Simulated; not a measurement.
Input (PBE0/def2-TZVP):

Input:
```yaml
crystal:
  periodic: [false, false, false]
  atoms:
    - {symbol: Zn, position_ang: [-0.00000000, -0.00000000, -0.74981373]}
    - {symbol: Cl, position_ang: [0.00000000, 0.00000000, 1.32320071]}
basis:
  gaussian:
    orbitals: def2-TZVP
hamiltonian:
  xc: {name: PBE0}
total_charge: 1
relax: {f_tol: 0.003, max_steps: 100}
```

Output:

```
Functional definition: PBE0
integrals: 0.03 GiB planned
680 factors; integrals over basis functions are off by at most 2.9e-4 eV
mean field: 0.25 GiB planned
mean field evaluation 1: about -60915.5706 eV, gradient 5.9e1 eV
mean field evaluation 2: about -60856.5310 eV, gradient 1.4e2 eV
mean field evaluation 4: about -60923.4534 eV, gradient 6.2e0 eV
mean field evaluation 8: about -60923.6154 eV, gradient 3.6e-1 eV
mean field evaluation 16: about -60923.6158 eV, gradient 2.7e-5 eV
mean field -60923.61584801 eV, -2238.9015869043 hartree, gradient 2.7e-5 eV, S^2 0.000000; 0 other end points of the search recorded, 0 dependent functions left out
the calculation of the forces begins
reference -60923.61587801 eV, -2238.9015880068 hartree; 23, 23 occupied and 62, 62 virtual orbitals, 680 factors
relax step   1: F+E_penalty+E_count = -60923.61584801 eV  Δ(F+E_penalty+E_count) = +0.000e0 eV  max|allowed force component| = 3.244e-1 eV/Å  Δτ_max = 0.0000 Å  (29 SCF iters, accepted)
these checks for a lower state are left out or cut short: starts, cluster_reference, orbital_swaps, neighbouring_geometries, increment
integrals: 0.03 GiB planned
680 factors; integrals over basis functions are off by at most 2.8e-4 eV
mean field: 0.25 GiB planned
mean field -60923.61892234 eV, -2238.9016998840 hartree, gradient 1.9e-5 eV, S^2 0.000000; 0 other end points of the search recorded, 0 dependent functions left out
the calculation of the forces begins
reference -60923.61895226 eV, -2238.9017009833 hartree; 23, 23 occupied and 62, 62 virtual orbitals, 680 factors
relax step   2: F+E_penalty+E_count = -60923.61892234 eV  Δ(F+E_penalty+E_count) = -3.074e-3 eV  max|allowed force component| = 3.691e-2 eV/Å  Δτ_max = 0.0084 Å  (36 SCF iters, accepted)
these checks for a lower state are left out or cut short: starts, cluster_reference, orbital_swaps, neighbouring_geometries, increment
integrals: 0.03 GiB planned
680 factors; integrals over basis functions are off by at most 2.8e-4 eV
mean field: 0.25 GiB planned
mean field evaluation 32: about -60923.6190 eV, gradient 7.7e-6 eV
mean field -60923.61896046 eV, -2238.9017012849 hartree, gradient 7.7e-6 eV, S^2 0.000000; 0 other end points of the search recorded, 0 dependent functions left out
the calculation of the forces begins
reference -60923.61899037 eV, -2238.9017023838 hartree; 23, 23 occupied and 62, 62 virtual orbitals, 680 factors
relax step   3: F+E_penalty+E_count = -60923.61896046 eV  Δ(F+E_penalty+E_count) = -3.812e-5 eV  max|allowed force component| = 2.320e-3 eV/Å  Δτ_max = 0.0011 Å  (26 SCF iters, accepted)
integrals: 0.03 GiB planned
680 factors; integrals over basis functions are off by at most 2.8e-4 eV
mean field: 0.25 GiB planned
mean field -60923.61896046 eV, -2238.9017012849 hartree, gradient 7.7e-6 eV, S^2 0.000000; 1 other end points of the search recorded, 0 dependent functions left out
the calculation of the forces begins
reference -60923.61899037 eV, -2238.9017023838 hartree; 23, 23 occupied and 62, 62 virtual orbitals, 680 factors
Total energy: -60923.61899037 eV, -2238.9017023838 hartree
Atom 0 at    -0.000000     0.000000    -0.740293 Å, force     0.000000     0.000000    -0.002320 eV/Å
Atom 1 at     0.000000    -0.000000     1.313679 Å, force     0.000000    -0.000000     0.002320 eV/Å
Dipole moment:    -0.000000     0.000000    -1.130953 e Å
```
